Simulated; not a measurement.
An input meant for `FCC(F)(F)CCC1(F)CC(F)(F)CO1` (charge 0, singlet).

```yaml
crystal:
  periodic: [false, false, false]
  atoms:
    - {symbol: F, position_ang: [-6.850503, -3.459325, 1.254556]}
    - {symbol: C, position_ang: [-7.518900, -1.326208, -0.751446]}
    - {symbol: C, position_ang: [-6.259526, 1.608648, 0.225202]}
    - {symbol: F, position_ang: [-7.944689, 2.695961, 2.434697]}
    - {symbol: F, position_ang: [-6.582716, 3.472125, -2.102920]}
    - {symbol: C, position_ang: [-3.100478, 1.560368, 1.237345]}
    - {symbol: C, position_ang: [-0.960440, 0.491177, -1.094977]}
    - {symbol: C, position_ang: [2.201719, 0.808815, -0.128895]}
    - {symbol: F, position_ang: [2.747014, 3.760505, 0.440971]}
    - {symbol: C, position_ang: [4.552735, -0.250093, -2.281972]}
    - {symbol: C, position_ang: [6.962722, -1.440796, -0.277438]}
    - {symbol: F, position_ang: [9.539957, 0.004061, -0.582315]}
    - {symbol: F, position_ang: [7.516004, -4.310004, -0.873837]}
    - {symbol: C, position_ang: [5.723674, -1.076569, 2.831939]}
    - {symbol: O, position_ang: [2.665674, -0.759737, 2.438337]}
    - {symbol: H, position_ang: [-9.924768, -1.102284, -0.949572]}
    - {symbol: H, position_ang: [-6.592970, -1.923318, -2.909607]}
    - {symbol: H, position_ang: [-2.971083, 0.154967, 3.198986]}
    - {symbol: H, position_ang: [-2.553195, 3.818687, 1.912297]}
    - {symbol: H, position_ang: [-1.241974, 1.748640, -3.146344]}
    - {symbol: H, position_ang: [-1.335019, -1.850707, -1.588529]}
    - {symbol: H, position_ang: [3.710268, -2.045444, -3.658588]}
    - {symbol: H, position_ang: [5.362547, 1.540831, -3.678911]}
    - {symbol: H, position_ang: [6.152875, -3.015795, 4.203203]}
    - {symbol: H, position_ang: [6.701072, 0.895582, 3.847773]}
basis:
  gaussian: {orbitals: cc-pVDZ}
hamiltonian: {xc: {name: SPW92}}
output: {forces: true}
```

```sh
$ dft run in.yaml --threads 6 --pin off --events-out ev --progress --plain --max-ram 7833MiB
```

It prints (some lines left out):

```
Functional definition: SPW92
2971 factors; their error is unknown
mean field evaluation 1: about -26384.7653 eV, gradient 1.6e2 eV
mean field evaluation 2: about -23490.5934 eV, gradient 5.4e2 eV
mean field evaluation 4: about -24161.4897 eV, gradient 4.5e2 eV
mean field evaluation 8: about -26488.4128 eV, gradient 1.7e1 eV
mean field evaluation 16: about -26492.9893 eV, gradient 4.1e0 eV
mean field evaluation 32: about -26492.9846 eV, gradient 6.0e-5 eV
mean field evaluation 64: about -26478.7046 eV, gradient 7.4e1 eV
mean field evaluation 96: about -26492.8179 eV, gradient 3.0e0 eV
mean field evaluation 128: about -26492.9758 eV, gradient 5.0e-1 eV
mean field evaluation 160: about -26489.8815 eV, gradient 2.4e1 eV
mean field evaluation 192: about -26492.9550 eV, gradient 4.6e-1 eV
mean field evaluation 224: about -26492.9385 eV, gradient 5.8e-2 eV
mean field evaluation 256: about -26492.9576 eV, gradient 5.1e-1 eV
mean field -26492.98459761 eV, -973.5992263722 hartree, gradient 2.0e-6 eV, S^2 0.000000; 9 other end points of the search recorded, 0 dependent functions left out
reference -26492.98469779 eV, -973.5992300539 hartree; 60, 60 occupied and 200, 200 virtual orbitals, 2971 factors
Total energy: -26492.98469779 eV, -973.5992300539 hartree
Atom 0 at    -6.850503    -3.459325     1.254556 Å, force    -0.270137     0.836744    -0.829051 eV/Å
Atom 1 at    -7.518900    -1.326208    -0.751446 Å, force    -0.705217    -0.315425    -0.993339 eV/Å
Atom 2 at    -6.259526     1.608648     0.225202 Å, force    -0.550717     0.714174    -0.011544 eV/Å
Atom 3 at    -7.944689     2.695961     2.434697 Å, force     0.818992    -0.525422    -1.048826 eV/Å
Atom 4 at    -6.582716     3.472125    -2.102920 Å, force     0.164636    -0.890378     1.071446 eV/Å
Atom 5 at    -3.100478     1.560368     1.237345 Å, force     0.453843     0.572694     1.637319 eV/Å
Atom 6 at    -0.960440     0.491177    -1.094977 Å, force    -0.436778    -0.622792    -1.484781 eV/Å
Atom 7 at     2.201719     0.808815    -0.128895 Å, force     0.294760     0.186277     0.853302 eV/Å
Atom 8 at     2.747014     3.760505     0.440971 Å, force    -0.225544    -1.237821    -0.233158 eV/Å
Atom 9 at     4.552735    -0.250093    -2.281972 Å, force     0.044403    -0.018971    -1.582346 eV/Å
Atom 10 at     6.962722    -1.440796    -0.277438 Å, force     0.757881    -0.342953    -0.188449 eV/Å
Atom 11 at     9.539957     0.004061    -0.582315 Å, force    -1.267953    -0.685545     0.154956 eV/Å
Atom 12 at     7.516004    -4.310004    -0.873837 Å, force    -0.288409     1.362392     0.287312 eV/Å
Atom 13 at     5.723674    -1.076569     2.831939 Å, force     0.416092     0.011634     1.120794 eV/Å
Atom 14 at     2.665674    -0.759737     2.438337 Å, force     0.874166     0.611849    -1.022540 eV/Å
Atom 15 at    -9.924768    -1.102284    -0.949572 Å, force     1.953992    -0.277629     0.184552 eV/Å
Atom 16 at    -6.592970    -1.923318    -2.909607 Å, force    -0.768469     0.398321     1.779055 eV/Å
Atom 17 at    -2.971083     0.154967     3.198986 Å, force    -0.119759     1.222262    -1.664995 eV/Å
Atom 18 at    -2.553195     3.818687     1.912297 Å, force    -0.468096    -1.941710    -0.555401 eV/Å
Atom 19 at    -1.241974     1.748640    -3.146344 Å, force     0.243950    -1.091068     1.723524 eV/Å
Atom 20 at    -1.335019    -1.850707    -1.588529 Å, force     0.326934     1.989738     0.386741 eV/Å
Atom 21 at     3.710268    -2.045444    -3.658588 Å, force     0.723401     1.572910     1.145390 eV/Å
Atom 22 at     5.362547     1.540831    -3.678911 Å, force    -0.717284    -1.572715     1.174501 eV/Å
Atom 23 at     6.152875    -3.015795     4.203203 Å, force    -0.413102     1.624146    -1.106860 eV/Å
Atom 24 at     6.701072     0.895582     3.847773 Å, force    -0.841586    -1.580712    -0.797600 eV/Å
Dipole moment:    -0.020250    -0.412898    -0.430324 e Å
```

Task: Something in this input is off. What?

Result: The geometry is stretched to more than twice its size. The run converged. The result belongs to that input, not to the species as meant.

The run behind this (25 atoms in its input) took 31 s of wall time on 6 threads of Intel Xeon 6975P-C. The host was shared with other jobs. The program was a development build.
